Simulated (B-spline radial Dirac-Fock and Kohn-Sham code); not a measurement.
Atomic SCF run for Hs

ΔSCF core binding energies without Breit or QED terms, calculated with an atomic code on a B-spline grid.

Input (task.json):

```json
{"items": [{"Z": 108, "q": 0, "cfg": [[1, 0, 2], [2, 0, 2], [2, 1, 6], [3, 0, 2], [3, 1, 6], [3, 2, 10], [4, 0, 2], [4, 1, 6], [4, 2, 10], [4, 3, 14], [5, 0, 2], [5, 1, 6], [5, 2, 10], [5, 3, 14], [6, 0, 2], [6, 1, 6], [6, 2, 6], [7, 0, 2]], "A": 269, "rrms": 5.9666, "do": "settings", "holes": ["K", "L3", "M5"],
  "settings": [{"rel": "dirac", "method": "hf", "nuc": "sphere", "radius_factor": 1.0, "rmax": 45.0, "h": 0.3, "order": 8, "points": 10, "c_factor": 1.0, "maxit": 60, "damp": 0.5, "ndamp": 3, "tol": 1e-08}]}]}
```

Command: `python xray2_run.py task.json out`

Ground-state iterations:

```
iter   energy (Ha)        error
   1   -42831.09018952  7.51e+00
   2   -42836.03196493  4.70e-01
   3   -42837.35055300  1.46e-01
   4   -42837.37794232  6.36e-02
   5   -42837.38133934  1.11e-02
   6   -42837.38162736  1.68e-03
   7   -42837.38164060  2.26e-04
   8   -42837.38164103  5.45e-05
   9   -42837.38164109  2.64e-05
  10   -42837.38164110  1.52e-06
  11   -42837.38164111  3.78e-07
```

The ground state converged in 11 iterations, with total energy -42837.38164 Ha, virial ratio 1.72915 and highest orbital energy -8.71 eV. ΔSCF binding energies: K (1s) 174352.8 eV, L3 (2p3/2) 25095.8 eV, M5 (3d5/2) 5598.0 eV.
